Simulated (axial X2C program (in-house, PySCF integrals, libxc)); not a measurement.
**Ω levels of NCmO⁺ from open-shell CI on f(δφ)4 f(π)0**

Computed with an axial X2C code built on PySCF integrals: two-component X2C with atomic mean-field Coulomb and Gaunt terms, basis N dyall-v3z, Cm dyall-v3z, O dyall-v3z (cores contracted in-house). Orbitals come from Hartree–Fock averaged over the configuration Cm f(δφ)4 f(π)0; CI then distributes these electrons over the f(δφ), f(π) shells of Cm.

N–Cm–O held linear, bonds 1.591 and 1.720 Å (the second held) (near the minimum of the configuration average).

Lowest levels of this model:

```csv
Ω,energy (cm⁻¹),g∥,configuration
0,0,0.00,100% f(δφ)4
1,2955,3.88,100% f(δφ)4
2,5645,7.82,100% f(δφ)4
0,14458,0.00,100% f(δφ)4
5,15517,9.99,100% f(δφ)4
4,17125,6.93,100% f(δφ)4
6,18225,13.16,100% f(δφ)4
0,18399,0.00,100% f(δφ)4
5,21273,10.09,100% f(δφ)4
0,21543,0.00,100% f(δφ)4
1,22953,3.23,100% f(δφ)4
4,22972,7.24,100% f(δφ)4
10,23038,20.08,100% f(δφ)4
6,23171,12.83,100% f(δφ)4
7,25150,15.92,100% f(δφ)4
5,25462,10.12,100% f(δφ)4
3,26004,4.08,99% f(δφ)4
1,26550,3.52,99% f(δφ)4
```

g∥ is the magnitude of 2⟨Lz + ge Sz⟩ for the +Ω component.

This point took 4.7 s on 1 thread of AMD EPYC 9R45 96-Core Processor (Zen 5), on a shared host.

There is no dynamic correlation: spin–orbit spacings and, for f shells, spacings inside one term are the most reliable numbers, splittings between terms come out too wide, and energies between configurations are not reliable, so the lowest level need not be the ground state of the molecule. At most 6 roots were kept for each Ω > 0 (twice that for Ω = 0) within 3.5 eV of the lowest, so higher up levels can be missing between those listed; levels with Ω > 0 are doubly degenerate and listed once, Ω = 0 levels singly. Some active spinors are only partly of the character that their shell is named for, so the shell names and counts are nominal. States that fill the shells left empty in the average are placed too high. The molecule was held linear; bending was not examined.
